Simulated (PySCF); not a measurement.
C2H7BFN.
InChI=1S/C2H7BFN/c1-3(4)5-2/h5H,1-2H3

Torsions of this conformer, `[CH3:1][NH:2][B:3]([CH3:4])[F:5]`: C1–N2–B3–C4 0°.

The closed-shell ground state was solved at several levels (PySCF, density fitting, gas phase, non-relativistic). The structure is a single PBE0-D3(BJ)/def2-SVP conformer in the gas phase; no vibrational or solvent corrections.

```tsv
level	basis functions	total energy (Eh)	HOMO (eV)	LUMO (eV)	gap (eV)	dipole (D)
PBE0/cc-pVDZ	105	-259.7002	-7.30	1.78	9.08	2.14
BHandHLYP/pcJ-1	205	-259.8604	-8.80	2.10	10.90	2.32
wB97X-D/pcSseg-2	278	-260.0145	-9.42	2.18	11.60	2.18
PBE0/def2-TZVP	197	-259.7941	-7.51	0.90	8.41	2.16
PBE0/pcSseg-2	278	-259.7962	-7.54	0.50	8.04	2.19
PBE/pcSseg-2	278	-259.7739	-6.18	-0.20	5.98	2.17
HF/pcJ-1	205	-258.4987	-10.86	4.28	15.14	2.34
PBE/pcJ-1	205	-259.6781	-6.10	0.55	6.65	2.23
B3LYP/6-31G*	84	-259.9796	-6.91	1.80	8.71	1.98
```

(1) What might B97-D/pcSseg-2 (278 basis functions) give for the same quantities?

(2) Over all these levels, which gives the widest orbital gap and which the narrowest?

(3) How much does the basis alone move the frontier levels among the 3 PBE0 rows?

(4) How far do the dipole and the HOMO energy spread over the levels?

Results:

(1) Total energy -259.9235 Eh, HOMO -6.16 eV, LUMO -0.06 eV, gap 6.10 eV, dipole 2.13 D.

(2) HF/pcJ-1 (Hartree–Fock, all exact exchange) has the widest, 15.14 eV, and PBE/pcSseg-2 (GGA) the narrowest, 5.98 eV. Functional and basis both differ between the two, so the spread mixes both effects.

(3) The HOMO by 0.24 eV and the LUMO by 1.28 eV. By rising basis size (HOMO, LUMO in eV): cc-pVDZ -7.30, 1.78; def2-TZVP -7.51, 0.90; pcSseg-2 -7.54, 0.50.

(4) The dipole runs from 1.98 to 2.34 D (mean 2.18 D) and the HOMO from -10.86 to -6.10 eV.

B97-D and wB97X-D is run here without its empirical dispersion term; that term would change no orbital, density or response property at a fixed geometry.

Cost: 10 timed runs behind this (inputs of 12 atoms) needed 8.3 to 43 s of wall time each (median 27 s), on one thread of Arm Neoverse V1 or Intel Xeon 6975P-C. Of these: B3LYP/6-31G* indirect spin-spin coupling, 8.3 s; PBE0/def2-TZVP NMR shielding, 20 s; PBE/pcJ-1 indirect spin-spin coupling, 23 s; B97-D/pcSseg-2 NMR shielding, 31 s; PBE0/pcSseg-2 NMR shielding, 32 s; wB97X-D/pcSseg-2 NMR shielding, 43 s. This isn't a like-for-like benchmark. The hosts were shared with other jobs.
